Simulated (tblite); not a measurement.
C$_{2}$H$_{3}$, charge +1, singlet, geometry from GFN2-xTB (a state made from the parent by changing its charge); tblite 0.6.0 with IPEA1-xTB.

Input for tblite:
```
$ tblite run mol.xyz --method ipea1 --charge 1 --spin 0 --json tblite.json --no-restart

# file mol.xyz
5

C      0.67175105    -0.09177650     0.01549365
C     -0.55011152     0.07515777    -0.01268809
H      1.73358218    -0.23684682     0.03998434
H     -1.11487650     1.01897035    -0.05483287
H     -1.34854289    -0.68241113    -0.00198485
```

The log (banner, timings and long lists left out):

```
xTB calculator
 | screened Coulomb repulsion
 | Coulomb electrostatics
 |  * isotropic Klopman-Ohno-Mataga-Nishimoto electrostatics
 |  * onsite third-order electrostatics
 | DFT-D3(BJ) dispersion correction

halogen bonding energy    0.0000000000000E+00 Eh
repulsion energy          1.8702951775231E-01 Eh
dispersion energy        -6.9965856366918E-04 Eh
number of electrons       1.0000000000000E+01 e
integral cutoff           4.0000000000000E+01 bohr

------------------------------------------------------------
  cycle        total energy    energy error   density error
------------------------------------------------------------
      1     -5.812315455458  -5.9986453E+00   4.7723928E-01
      2     -5.740261786674   7.2053669E-02   3.2780565E-01
      3     -5.596291539530   1.4397025E-01   3.4724972E-01
      4     -5.855889138507  -2.5959760E-01   2.9048136E-02
      5     -5.857252303740  -1.3631652E-03   6.2250572E-03
      6     -5.857321708045  -6.9404305E-05   3.8972179E-03
      7     -5.857356890168  -3.5182122E-05   6.5354667E-04
      8     -5.857357665235  -7.7506697E-07   6.2803012E-05
      9     -5.857357669780  -4.5456439E-09   2.7388464E-06
------------------------------------------------------------

electronic energy        -6.0436875289688E+00 Eh
total energy             -5.8573576697802E+00 Eh

Post processing:
 | Mayer-Wiberg bond orders

[Info] JSON dump of results written to 'tblite.json'
```
